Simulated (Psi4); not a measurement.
Intended: ClSn (SMILES [Cl][Sn]), doublet, at a GFN2-xTB geometry (such geometries of metal compounds can be far from the true shape) (all electrons, no relativity), WB97X/STO-3G run with Psi4.

Psi4 was given this input:
```
memory 2 GB

molecule {
0 2
Sn   -0,00000000   -0.00000000   -0.60000371
Cl    0.00000000    0.00000000    1.76471678
}

set {
  basis sto-3g
  reference uks
  scf_type pk
}

energy('wb97x')
print_variables()
```

What the program printed (banner, timings and long lists left out):

```
Traceback (most recent call last):
  File "psi4", line 375, in <module>
  File "<string>", line 15, in <module>
  File "site-packages/psi4/driver/molutil.py", line 285, in geometry
  File "site-packages/qcelemental/molparse/from_string.py", line 263, in from_string
  File "site-packages/qcelemental/molparse/from_string.py", line 243, in from_string
  File "site-packages/qcelemental/molparse/from_string.py", line 190, in parse_as_xyz_ish

qcelemental.exceptions.MoleculeFormatError: Unprocessable Molecule remnants under [psi4, xyz, xyz+, psi4+]:
0 2

Printing out the relevant lines from the Psithon --> Python processed input file:
    from psi4.driver.wrapper_database import database, db, DB_RGT, DB_RXN
    from psi4.driver.wrapper_autofrag import auto_fragments
    psi4_io = core.IOManager.shared_object()
    core.set_memory_bytes(2000000000)

--> geometry("""
    0 2
    Sn   -0,00000000   -0.00000000   -0.60000371
    Cl    0.00000000    0.00000000    1.76471678
    """)
    core.IO.set_default_namespace("")

!------------------------------------------------------------------!
!                                                                  !
!  Unprocessable Molecule remnants under [psi4, xyz, xyz+, psi4+]: !
! 0 2                                                              !
!                                                                  !
!------------------------------------------------------------------!
```

### Question
Why isn't this the intended calculation, and what should change?

### Answer
A coordinate of atom 1 has a decimal comma. The program stops before any SCF cycle: `qcelemental.exceptions.MoleculeFormatError: Unprocessable Molecule remnants under [psi4, xyz, xyz+, psi4+]:`. Mend: use a decimal point.
```diff
 0 2
-Sn   -0,00000000   -0.00000000   -0.60000371
+Sn   -0.00000000   -0.00000000   -0.60000371
```
The mended run converges to -6420.66170 Eh.
